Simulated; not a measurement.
A run for the program: U-wB97X-V/cc-pV(T+d)Z on BClH2 (SMILES BCl), a point of a bond scan (R = 1.778 Å). Files ending in .json are basis or fitting sets from the Basis Set Exchange.

Input:
```yaml
crystal:
  periodic: [false, false, false]
  atoms:
    - {symbol: B, position_ang: [-0.01674942, -0.39900588, -1.11834023]}
    - {symbol: H, position_ang: [-1.59002901, -0.53549901, -1.93542656]}
    - {symbol: H, position_ang: [1.01635248, -0.68323555, -1.62530308]}
    - {symbol: Cl, position_ang: [0.00782336, 0.18636860, 0.52235698]}
basis:
  gaussian:
    orbitals: cc-pV_T+d_Z.json
hamiltonian:
  xc: {name: wB97X-V}
magnetization: {spin_polarized: true, initial_magnetization: 0}
```

Output:

```
WARN dft: RAYON_NUM_THREADS=1 ignored (pool sized by the plan → 1); use --threads N
Functional definition: wB97X-V
integrals: 0.03 GiB planned
654 factors; their error is unknown
integrals: 0.06 GiB planned
122 factors; integrals over basis functions are off by at most 4.3e-5 eV
mean field: 0.39 GiB planned
mean field evaluation 1: about -13228.4840 eV, gradient 6.5e0 eV
mean field evaluation 2: about -13228.7574 eV, gradient 3.8e0 eV
mean field evaluation 4: about -13228.8376 eV, gradient 1.8e-1 eV
mean field evaluation 8: about -13228.8388 eV, gradient 2.5e-2 eV
mean field -13228.83880600 eV, -486.1508592916 hartree, gradient 6.0e-5 eV, S^2 0.000000; 0 other end points of the search recorded, 0 dependent functions left out
reference -13228.83880451 eV, -486.1508592366 hartree; 12, 12 occupied and 85, 85 virtual orbitals, 654 factors
Total energy: -13228.83880451 eV, -486.1508592366 hartree
```

The run converged.

Cost: about 4 core-seconds (a rough figure).
